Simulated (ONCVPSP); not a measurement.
Reading a pseudo-wave (radium (Ra))

Columns: radius, all-electron u(r) and pseudo u(r) of the 6p shell (level -18.04 eV) of radium in the configuration [Xe] 4f14 5d10 6s2 6p6 7s1 7p1; LDA (Perdew-Zunger), scalar-relativistic, ONCV scheme, ONCVPSP 4.0.1.

```
r (bohr)  all-electron  pseudo
   0.152       -0.1182  0.0092
   0.305        0.2704  0.0375
   0.458       -0.1161  0.0858
   0.610       -0.4046  0.1536
   0.762       -0.3604  0.2397
   0.915       -0.1192  0.3406
   1.068        0.1698  0.4485
   1.220        0.4223  0.5535
   1.372        0.6104  0.6469
   1.525        0.7322  0.7207
   1.678        0.7957  0.7686
   1.830        0.8137  0.7885
   1.982        0.7993  0.7821
   2.135        0.7626  0.7535
   2.288        0.7119  0.7083
   2.440        0.6542  0.6532
   2.592        0.5934  0.5933
   2.745        0.5324  0.5324
   2.898        0.4737  0.4737
   3.050        0.4190  0.4190
   3.202        0.3685  0.3685
   3.355        0.3223  0.3223
   3.508        0.2808  0.2808
   3.660        0.2441  0.2441
   3.812        0.2116  0.2116
   3.965        0.1828  0.1828
```

(1) How many radial nodes do the two functions have?

(2) At about which radius was the pseudo-wave matched?

(3) Is the pseudo-wave norm-conserving?

## Answers

(1) The all-electron 6p function has n − l − 1 = 4 (the table is too coarse to show those close to the nucleus); the pseudo-wave has 0, since the states of the same l below it are removed with the core.

(2) 2.85 bohr. The columns agree to 0.0005 from 2.59 bohr on; several derivatives are matched, so the curves merge somewhat inside the radius.

(3) Yes: the ONCV scheme keeps the norm inside the radius equal to the all-electron one, which fixes the energy derivative of the logarithmic derivative at the level.

Cost: the ONCVPSP run behind this took 6.1 s of wall time on one thread (processor not recorded).
